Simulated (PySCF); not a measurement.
These are PBE-D3(BJ)/def2-TZVP // B3LYP-D3(BJ)/def2-TZVP in PySCF values and carry that method's errors. Isolated molecules, 0 K electronic values unless said otherwise. 

Reference species (SMILES): `C=C=C=CC` (neutral, multiplicity 1).

```json
{
  "dipole_moment": "0.80 D",
  "HOMO–LUMO gap": "3.55 eV"
}
```

Changed species: `C#CC(=C)C`.

**Question.** Give the shifts of the dipole moment and HOMO–LUMO gap.

**Answer.** the dipole moment falls by 0.25 D, to 0.55 D; the HOMO–LUMO gap rises by 0.72 eV, to 4.27 eV.
